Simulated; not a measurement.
Start from `BC(=C)[SiH2][SiH3]` and change one atom or group to get `BC(=C)CI`.

PBE0-D4/def2-TZVP geometries, multiplicity 1. Each molecule was computed in one conformer, which needn't be the lowest.

Elements past krypton have def2 core potentials.  Spin–orbit coupling is left out; it splits and shifts lone-pair levels of the heavy atoms by tenths of an eV.

```json
{"property": "LUMO energy (ωB97M-V/def2-TZVPP) / eV", "`BC(=C)[SiH2][SiH3]`": "-0.32"}
{"property": "HOMO energy (PBE/def2-TZVPP) / eV", "`BC(=C)[SiH2][SiH3]`": "-6.80"}
{"property": "size of the dipole moment (ωB97M-V/def2-TZVPP) / D", "`BC(=C)[SiH2][SiH3]`": "1.34"}
{"property": "LUMO energy (PBE/def2-TZVPP) / eV", "`BC(=C)[SiH2][SiH3]`": "-3.32"}
{"property": "HOMO energy (PBE0/def2-TZVPP) / eV", "`BC(=C)[SiH2][SiH3]`": "-7.83"}
{"property": "HOMO–LUMO gap (PBE0/def2-TZVPP) / eV", "`BC(=C)[SiH2][SiH3]`": "5.50"}
```

Q: What does the change do to each property? (Estimate.)

A: the program gave:
```tsv
property	`BC(=C)CI`	shift
LUMO energy (ωB97M-V/def2-TZVPP) / eV	-0.24	0.08
HOMO energy (PBE/def2-TZVPP) / eV	-6.19	0.61
size of the dipole moment (ωB97M-V/def2-TZVPP) / D	2.12	0.78
LUMO energy (PBE/def2-TZVPP) / eV	-3.21	0.11
HOMO energy (PBE0/def2-TZVPP) / eV	-7.29	0.54
HOMO–LUMO gap (PBE0/def2-TZVPP) / eV	5.04	-0.46
```

With PBE0 the HOMO rises by 0.54 eV and the LUMO rises by 0.08 eV, so the gap narrows by about 0.46 eV. PBE moves the HOMO by 0.61 eV and ωB97M-V by 0.41 eV. Dipoles are sizes alone; their direction can turn.

Wall-clock times of runs on species here (11 to 14 atoms): PBE0-D4/def2-TZVPP single point (2 runs), 2.9 to 5.5 s each; wB97M-V/def2-TZVPP single point (2 runs), 11 to 21 s each; PBE0-D4/def2-TZVP relaxation (2 runs), 41 to 49 s each. They ran on 4 threads of Arm Neoverse V1 or Arm Neoverse V2. The hosts were shared with other jobs. The program was a development build.
